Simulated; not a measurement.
Values are calculated unless marked as measured or tabulated.
Correlation energies from several functionals, in hartree. Species: B4+ 1s1; Re [Xe] 4f14 5d5 6s2; Bk79+ [Ar]; No [Rn] 5f14 7s2. Code: a radial shooting solver on a logarithmic mesh with Libxc functionals. Model: non-relativistic Kohn-Sham, r2SCAN, spin-polarised, spherical densities, point nucleus; meta-GGA in the generalised Kohn-Sham scheme. Every spin shell is full or empty, so the densities are truly spherical. Functionals are evaluated on that one density, not self-consistently.

functional         B4+       Re     Bk79+       No
PW92         -0.040591  -7.6665   -2.5042  -10.973
VWN5         -0.040521  -7.6988   -2.5109  -11.016
Wigner               0  -3.9439   -1.0061  -5.5273
PBE         -0.0062258  -4.4760  -0.91308  -6.6177
PBEsol      -0.0087340  -5.0207   -1.0787  -7.3637
P86          0.0040604  -5.0403   -1.6148  -7.4076
AM05         -0.035437  -7.2150   -2.2938  -10.394
TPSS                 0  -4.4726  -0.91866  -6.6150
revTPSS              0  -4.5136  -0.92667  -6.6640
r2SCAN               0  -4.5516  -0.93134  -6.6915
B95                  0  -5.5403   -1.5330  -8.2702
Tao-Mo               0  -4.3708  -0.86434  -6.4984

Cost: 4 timed runs behind this needed 0.04 to 0.28 s of wall time each, on one thread (processor not recorded).
